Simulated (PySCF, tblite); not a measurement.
Parent: `[CH3:1][c:2]1[cH:3][n:4][n:5]([CH3:6])[c:7]1[CH3:8]`, C6H10N2.

Computed geometry: GFN2-xTB, gas phase. One conformer each, not checked by frequencies here.

```tsv
coordinate of the parent	value
C1–C2	1.490 Å
C2–C3	1.403 Å
C3–N4	1.320 Å
N4–N5	1.331 Å
N5–C6	1.432 Å
N5–C7	1.355 Å
C7–C8	1.485 Å
C2–C7	1.385 Å
C1–C2–C3	127.7°
C1–C2–C7	128.0°
C3–C2–C7	104.2°
C2–C3–N4	111.3°
C3–N4–N5	105.9°
N4–N5–C6	120.6°
N4–N5–C7	112.0°
C6–N5–C7	127.4°
N5–C7–C8	122.4°
C2–C7–N5	106.5°
C2–C7–C8	131.1°
```

Problem. How does the shared frame change in `[CH3:1][c:2]1[cH:3][n:4][n:5]([CH:6]2[CH2:7][CH2:8]2)[c:9]1[CH3:10]` with N4–N5–C6–C7 78°, C8H12N2? Atoms pair as C1 = C1, C2 = C2, C3 = C3, N4 = N4, N5 = N5, C7 = C9, C8 = C10 (parent first).

Solution. 
```json
{"parent": "C1–C2", "relative": "C1–C2", "value in the relative": "1.490 Å", "change": "0.000"}
{"parent": "C2–C3", "relative": "C2–C3", "value in the relative": "1.403 Å", "change": "0.000"}
{"parent": "C3–N4", "relative": "C3–N4", "value in the relative": "1.319 Å", "change": "-0.001"}
{"parent": "N4–N5", "relative": "N4–N5", "value in the relative": "1.333 Å", "change": "+0.002"}
{"parent": "N5–C7", "relative": "N5–C9", "value in the relative": "1.357 Å", "change": "+0.002"}
{"parent": "C7–C8", "relative": "C9–C10", "value in the relative": "1.486 Å", "change": "+0.001"}
{"parent": "C2–C7", "relative": "C2–C9", "value in the relative": "1.384 Å", "change": "-0.001"}
{"parent": "C1–C2–C3", "relative": "C1–C2–C3", "value in the relative": "127.7°", "change": "0.0"}
{"parent": "C1–C2–C7", "relative": "C1–C2–C9", "value in the relative": "128.1°", "change": "+0.1"}
{"parent": "C3–C2–C7", "relative": "C3–C2–C9", "value in the relative": "104.3°", "change": "+0.1"}
{"parent": "C2–C3–N4", "relative": "C2–C3–N4", "value in the relative": "111.4°", "change": "+0.1"}
{"parent": "C3–N4–N5", "relative": "C3–N4–N5", "value in the relative": "105.9°", "change": "0.0"}
{"parent": "N4–N5–C7", "relative": "N4–N5–C9", "value in the relative": "111.9°", "change": "-0.1"}
{"parent": "N5–C7–C8", "relative": "N5–C9–C10", "value in the relative": "122.5°", "change": "+0.1"}
{"parent": "C2–C7–N5", "relative": "C2–C9–N5", "value in the relative": "106.5°", "change": "0.0"}
{"parent": "C2–C7–C8", "relative": "C2–C9–C10", "value in the relative": "131.0°", "change": "-0.1"}
```

No shared bond changes by more than 0.004 Å. Bonds of the relative outside the shared frame: N5–C6 1.421, C6–C7 1.506, C7–C8 1.498, C6–C8 1.495 Å. Point group Cs → C1.

Run time: one of the runs behind this, the PBE0/pcSseg-1 NMR shielding run (18 atoms in its input), took 52 s of wall time on one thread (processor not recorded).
